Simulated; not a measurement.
Values are calculated unless marked as measured or tabulated.
Ionisation ladder of americium, from Am XLV to Am LXVI. Each ion is in the ground configuration listed by NIST, and IE = E(next ion) - E(this ion). Code: a radial shooting solver on a logarithmic mesh with Libxc functionals. Model: scalar-relativistic Kohn-Sham, PBE, spin-polarised, spherical densities, finite nucleus; open shells are filled with parallel spins first (spin-orbit coupling, left out, can overturn this in heavy ions); Fermi nuclear charge, rms radius 5.9048 fm.

Am XLV: configuration [Kr] 4d10 4f5; E (hartree) -29175.3667; IE, Delta-SCF (eV) 2174.5; -e(HOMO) (eV) 2137.3; HOMO 4f up; <r> HOMO (bohr) 0.292; IE, NIST (eV) 2160; kind theory; error (eV) +14.5
Am XLVI: configuration [Kr] 4d10 4f4; E (hartree) -29095.4536; IE, Delta-SCF (eV) 2251.2; -e(HOMO) (eV) 2213.6; HOMO 4f up; <r> HOMO (bohr) 0.289; IE, NIST (eV) 2240; kind theory; error (eV) +11.2
Am XLVII: configuration [Kr] 4d10 4f3; E (hartree) -29012.7232; IE, Delta-SCF (eV) 2328.8; -e(HOMO) (eV) 2290.7; HOMO 4f up; <r> HOMO (bohr) 0.287; IE, NIST (eV) 2320; kind theory; error (eV) +8.8
Am XLVIII: configuration [Kr] 4d10 4f2; E (hartree) -28927.1427; IE, Delta-SCF (eV) 2407.2; -e(HOMO) (eV) 2368.7; HOMO 4f up; <r> HOMO (bohr) 0.285; IE, NIST (eV) 2410; kind theory; error (eV) -2.8
Am XLIX: configuration [Kr] 4d10 4f1; E (hartree) -28838.6806; IE, Delta-SCF (eV) 2486.4; -e(HOMO) (eV) 2447.6; HOMO 4f up; <r> HOMO (bohr) 0.282; IE, NIST (eV) 2480; kind theory; error (eV) +6.4
Am L: configuration [Kr] 4d10; E (hartree) -28747.3063; IE, Delta-SCF (eV) 2903.8; -e(HOMO) (eV) 2869.2; HOMO 4d; <r> HOMO (bohr) 0.304; IE, NIST (eV) 2874; kind theory; error (eV) +29.8
Am LI: configuration [Kr] 4d9; E (hartree) -28640.5954; IE, Delta-SCF (eV) 2977.7; -e(HOMO) (eV) 2943.0; HOMO 4d down; <r> HOMO (bohr) 0.302; IE, NIST (eV) 2946; kind theory; error (eV) +31.7
Am LII: configuration [Kr] 4d8; E (hartree) -28531.1671; IE, Delta-SCF (eV) 3052.0; -e(HOMO) (eV) 3017.1; HOMO 4d down; <r> HOMO (bohr) 0.300; IE, NIST (eV) 3021; kind theory; error (eV) +31.0
Am LIII: configuration [Kr] 4d7; E (hartree) -28419.0090; IE, Delta-SCF (eV) 3126.5; -e(HOMO) (eV) 3091.6; HOMO 4d down; <r> HOMO (bohr) 0.299; IE, NIST (eV) 3101; kind theory; error (eV) +25.5
Am LIV: configuration [Kr] 4d6; E (hartree) -28304.1109; IE, Delta-SCF (eV) 3201.3; -e(HOMO) (eV) 3166.2; HOMO 4d down; <r> HOMO (bohr) 0.297; IE, NIST (eV) 3178; kind theory; error (eV) +23.3
Am LV: configuration [Kr] 4d5; E (hartree) -28186.4664; IE, Delta-SCF (eV) 3296.1; -e(HOMO) (eV) 3260.0; HOMO 4d up; <r> HOMO (bohr) 0.295; IE, NIST (eV) 3251; kind theory; error (eV) +45.1
Am LVI: configuration [Kr] 4d4; E (hartree) -28065.3370; IE, Delta-SCF (eV) 3373.2; -e(HOMO) (eV) 3337.0; HOMO 4d up; <r> HOMO (bohr) 0.294; IE, NIST (eV) 3402; kind theory; error (eV) -28.8
Am LVII: configuration [Kr] 4d3; E (hartree) -27941.3730; IE, Delta-SCF (eV) 3450.7; -e(HOMO) (eV) 3414.3; HOMO 4d up; <r> HOMO (bohr) 0.292; IE, NIST (eV) 3479; kind theory; error (eV) -28.3
Am LVIII: configuration [Kr] 4d2; E (hartree) -27814.5618; IE, Delta-SCF (eV) 3528.4; -e(HOMO) (eV) 3491.9; HOMO 4d up; <r> HOMO (bohr) 0.291; IE, NIST (eV) 3563; kind theory; error (eV) -34.6
Am LIX: configuration [Kr] 4d1; E (hartree) -27684.8940; IE, Delta-SCF (eV) 3606.3; -e(HOMO) (eV) 3569.7; HOMO 4d up; <r> HOMO (bohr) 0.289; IE, NIST (eV) 3641; kind theory; error (eV) -34.7
Am LX: configuration [Kr]; E (hartree) -27552.3635; IE, Delta-SCF (eV) 4055.9; -e(HOMO) (eV) 4020.9; HOMO 4p; <r> HOMO (bohr) 0.291; IE, NIST (eV) 3956; kind theory; error (eV) +99.9
Am LXI: configuration [Ar] 3d10 4s2 4p5; E (hartree) -27403.3114; IE, Delta-SCF (eV) 4132.1; -e(HOMO) (eV) 4097.4; HOMO 4p down; <r> HOMO (bohr) 0.290; IE, NIST (eV) 4033; kind theory; error (eV) +99.1
Am LXII: configuration [Ar] 3d10 4s2 4p4; E (hartree) -27251.4588; IE, Delta-SCF (eV) 4207.5; -e(HOMO) (eV) 4173.1; HOMO 4p down; <r> HOMO (bohr) 0.289; IE, NIST (eV) 4115; kind theory; error (eV) +92.5
Am LXIII: configuration [Ar] 3d10 4s2 4p3; E (hartree) -27096.8375; IE, Delta-SCF (eV) 4304.9; -e(HOMO) (eV) 4269.0; HOMO 4p up; <r> HOMO (bohr) 0.288; IE, NIST (eV) 4191; kind theory; error (eV) +113.9
Am LXIV: configuration [Ar] 3d10 4s2 4p2; E (hartree) -26938.6359; IE, Delta-SCF (eV) 4382.5; -e(HOMO) (eV) 4346.9; HOMO 4p up; <r> HOMO (bohr) 0.286; IE, NIST (eV) 4642; kind theory; error (eV) -259.5
Am LXV: configuration [Ar] 3d10 4s2 4p1; E (hartree) -26777.5830; IE, Delta-SCF (eV) 4459.1; -e(HOMO) (eV) 4424.0; HOMO 4p up; <r> HOMO (bohr) 0.285; IE, NIST (eV) 4733; kind theory; error (eV) -273.9
Am LXVI: configuration [Ar] 3d10 4s2; E (hartree) -26613.7124; IE, Delta-SCF (eV) 4984.3; -e(HOMO) (eV) 4947.1; HOMO 4s; <r> HOMO (bohr) 0.272; IE, NIST (eV) 4960; kind theory; error (eV) +24.3

Reference values: NIST Atomic Spectra Database (exp. = measured, semi-emp. = semi-empirical, theory = theoretical value adopted there). The ionisation energy per charge of the ion left behind rises most, in proportion, at Am L ([Kr] 4d10), from 50.743 to 58.075 eV. Open shells are spherical and high-spin; term and fine-structure splittings are not resolved. Spin-orbit splitting is averaged out at the scalar-relativistic level.

Time and hardware: 23 timed runs behind this took 0.16 to 0.23 s of wall time each (median 0.2 s), on one thread (processor not recorded).
